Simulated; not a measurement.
Species: Am IV. Configuration: [Hg] 5f6 6p5.75 6d0.25 (fractional occupations, a model configuration).

Method: Dirac Kohn-Sham, PBE, spin-unpolarised, spherical densities, finite nucleus; open shells fill j = l - 1/2 first; Fermi nuclear charge, rms radius 5.9048 fm; computed with a radial shooting solver on a logarithmic mesh with Libxc functionals.

Energy parts (eV):
| part | energy |
|---|---|
| total | -829797.63 |
| kinetic | 1032900.42 |
| electron-nucleus | -2154589.70 |
| Hartree | 305696.03 |
| exchange-correlation | -13804.39 |

Orbitals (lengths in bohr, moments of r in powers of bohr; r(max) is where P^2 peaks):
orbital  occ.  eigenvalue (eV)    r(max)      <r>   <1/r>  small-component weight
1s1/2       2        -125105.0  0.007664  0.01302   129.8                1.37e-01
2s1/2       2        -23676.35   0.04622  0.05380   33.07                3.26e-02
2p1/2       2        -22885.72   0.03266  0.04333   33.07                3.28e-02
2p3/2       4        -18391.65   0.04199  0.05398   23.65                2.73e-02
3s1/2       2        -6058.387    0.1307   0.1402   11.99                1.12e-02
3p1/2       2        -5691.558    0.1206   0.1314   11.91                1.12e-02
3p3/2       4        -4647.386    0.1391   0.1505   9.417                9.60e-03
3d3/2       4        -4062.065    0.1067   0.1295   9.321                9.50e-03
3d5/2       6        -3854.040    0.1115   0.1351   8.834                9.10e-03
4s1/2       2        -1592.152    0.2903   0.3039   5.146                4.13e-03
4p1/2       2        -1423.865    0.2858   0.3015   5.040                4.03e-03
4p3/2       4        -1147.225    0.3212   0.3387   4.184                3.41e-03
4d3/2       4        -878.3992    0.3084   0.3341   4.007                3.20e-03
4d5/2       6        -828.0465    0.3184   0.3451   3.836                3.05e-03
4f5/2       6        -474.2430    0.2688   0.3313   3.581                2.71e-03
4f7/2       8        -460.7596    0.2732   0.3367   3.517                2.65e-03
5s1/2       2        -378.7946    0.5981   0.6271   2.306                1.37e-03
5p1/2       2        -311.6262    0.6131   0.6494   2.196                1.27e-03
5p3/2       4        -243.6187    0.6853   0.7288   1.874                1.05e-03
5d3/2       4        -144.7510    0.7343   0.8080   1.654                8.51e-04
5d5/2       6        -134.5999    0.7576   0.8357   1.588                8.02e-04
5f5/2       6         -30.1847    0.9406    1.233   1.075                3.96e-04
5f7/2       0         -28.9143    0.9592    1.265   1.048                3.79e-04
6s1/2       2         -77.4234     1.263    1.373  0.9746                3.37e-04
6p1/2       2         -57.4977     1.370    1.521  0.8691                2.73e-04
6p3/2    3.75         -46.1147     1.564    1.745  0.7385                2.08e-04
6d3/2    0.25         -23.6746     2.032    2.386  0.5293                1.07e-04
6d5/2       0         -22.7204     2.113    2.477  0.5081                9.94e-05

The highest occupied level is 6d3/2 at -23.675 eV. The configuration is held as typed, so some empty levels lie below it. Summed over all electrons, <r^2> = 51.29 bohr^2, which gives a Langevin (diamagnetic) susceptibility term of -40.6 x 10^-6 cm^3/mol.

Cost: the run behind this took 0.27 s of wall time on one thread (processor not recorded).
